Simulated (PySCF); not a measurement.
Zero-point energy (kcal/mol) of eight silicon and germanium compounds: PBE-D3(BJ) beside PBE0-D3(BJ), computed with PySCF for isolated molecules in the bases named; differences from unrounded values. The eight are the first of their class met in an unordered collection, after screening for sound electronic states; none was chosen by its value. Each level has its own optimised geometry.

```json
[
 {"molecule": "Si(CF3)(OH)3 (CH3F3O3Si), SMILES O[Si](O)(O)C(F)(F)F", "basis": "def2-SVP", "PBE0-D3(BJ)": "36.07", "PBE-D3(BJ)": "34.56", "difference": "-1.51"},
 {"molecule": "C2H5ClF2Si, SMILES CC(F)(F)[SiH2]Cl", "basis": "def2-SVP", "PBE0-D3(BJ)": "43.22", "PBE-D3(BJ)": "41.64", "difference": "-1.58"},
 {"molecule": "CH9NSi4, SMILES [SiH3][Si@H]1[SiH2]C=N[SiH2]1", "basis": "def2-SVP", "PBE0-D3(BJ)": "56.25", "PBE-D3(BJ)": "54.21", "difference": "-2.05"},
 {"molecule": "C2H11FSi3, SMILES F[SiH2][SiH2]CC[SiH3]", "basis": "def2-SVP", "PBE0-D3(BJ)": "73.84", "PBE-D3(BJ)": "71.45", "difference": "-2.39"},
 {"molecule": "C4H10Si2, SMILES C[Si@H]1C=CC[SiH2]1", "basis": "def2-SVP", "PBE0-D3(BJ)": "77.35", "PBE-D3(BJ)": "74.82", "difference": "-2.54"},
 {"molecule": "CH12OSi4, SMILES O[Si@H](C[SiH3])[SiH2][SiH3]", "basis": "def2-SVP", "PBE0-D3(BJ)": "73.53", "PBE-D3(BJ)": "71.09", "difference": "-2.44"},
 {"molecule": "C₃H₇NOSi, SMILES O[SiH2]NCC#C", "basis": "def2-SVP", "PBE0-D3(BJ)": "60.45", "PBE-D3(BJ)": "58.29", "difference": "-2.16"},
 {"molecule": "C3H4F2Si, SMILES C#CC(F)(F)[SiH3]", "basis": "def2-SVP", "PBE0-D3(BJ)": "35.07", "PBE-D3(BJ)": "33.64", "difference": "-1.44"}
]
```

PBE-D3(BJ) lies below PBE0-D3(BJ) in 8 and above it in 0 of the eight; the mean signed difference is -2.01 and the largest -2.54 kcal/mol.
